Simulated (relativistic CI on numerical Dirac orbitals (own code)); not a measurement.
## One change at a time: Cm75+

Base calculation: Dirac-Coulomb-Breit CI, orbitals from a KLI potential per configuration, model QED, unscaled Slater integrals.

Configurations in the expansion (outside the closed core [Ne]): 3s2.3p6.3d3, 3s2.3p5.3d4, 3s.3p6.3d4, 3s2.3p6.3d2.4s, 3s2.3p6.3d2.4p, 3s2.3p6.3d2.4d, 3s2.3p5.3d3.4s, 3s2.3p6.3d2.4f, 3s2.3p5.3d3.4p, 3s2.3p6.3d.4s.4p, 3s.3p6.3d3.4s, 3s2.3p6.3d2.5s, 3s.3p6.3d3.4p, 3s2.3p6.3d2.5p, 3p6.3d4.4p, 3s2.3p6.3d.4p.4d, 3s2.3p6.3d2.5d, 3s2.3p6.3d2.5f, 3s.3p6.3d2.4s.4p, 3p6.3d5, 3p5.3d6, 3p5.3d5.4s, 3s2.3p6.3d.4s2, 3s2.3p6.4s2.4p, 3s2.3p6.4s2.4d, 3p6.3d4.4s, 3p5.3d4.4s2, 3s2.3p6.3d.4s.4d, 3s2.3p6.4s.4p.4d, 3s2.3p6.4s.4d2, 3s2.3p5.3d.4s2.4d, 3s2.3p6.3d.4p2, 3s2.3p6.4s.4p2, 3s2.3p6.4p3, 3s2.3p6.4p2.4d, 3s2.3p5.3d.4s.4p2, 3s.3p6.3d2.4s2, 3s.3p6.3d.4s2.4p, 3s.3p6.3d.4s2.4d. Double excitations out of closed p, d and f shells are left out; levels of such configurations are missing from the list, as are those of other unlisted configurations, and high levels can miss mixing partners. These lack a partner that the ground configuration has and come out too high: 3s2.3p5.3d3.4p.

The lowest level and the first level of each name with at least 55 % of one term (blank where a level has no safe partner in the second run):

```json
{"Level": "3s2.3p6.3d3 2D_3/2", "Base (eV)": "0.000", "Shift (eV)": "0.000"}
{"Level": "3s2.3p6.3d3 4F_5/2", "Base (eV)": "237.969", "Shift (eV)": "0.000"}
{"Level": "3s2.3p6.3d3 4P_1/2", "Base (eV)": "254.201", "Shift (eV)": "0.000"}
{"Level": "3s2.3p6.3d3 4F_7/2", "Base (eV)": "487.453", "Shift (eV)": "0.000"}
{"Level": "3s2.3p6.3d3 2H_11/2", "Base (eV)": "505.795", "Shift (eV)": "0.000"}
{"Level": "3s2.3p6.3d3 2P_1/2", "Base (eV)": "507.113", "Shift (eV)": "0.000"}
{"Level": "3s2.3p6.3d3 2F_7/2", "Base (eV)": "520.384", "Shift (eV)": "0.000"}
{"Level": "3s2.3p5.3d4 2K°_15/2", "Base (eV)": "896.451", "Shift (eV)": "+0.473"}
{"Level": "3s2.3p5.3d4 2I°_13/2", "Base (eV)": "911.075", "Shift (eV)": "+0.473"}
```

At this charge energies of transitions that change n are usually good to better than 1 %, and those within a shell (Δn = 0) to a few per cent.

(1) One thing was changed in a second run, which moved the levels as shown. Which?
A. Breit term removed
B. one mean potential for all configurations
C. configuration mixing switched off
D. QED terms removed
E. P86 correlation estimate

Answers

(1) E. P86 correlation estimate. A correlation estimate moves all levels of a configuration together before mixing; mixed levels move by a weighted share.

LS names give the leading component of a level, which can be under half, so a name can repeat, a term be missing and a line seem to break the LS rules.

Timing: two timed runs behind this took 2.3 s of wall time each, on one thread of AMD EPYC 9R45 (Zen 5). The hosts were shared, so the times are rough.
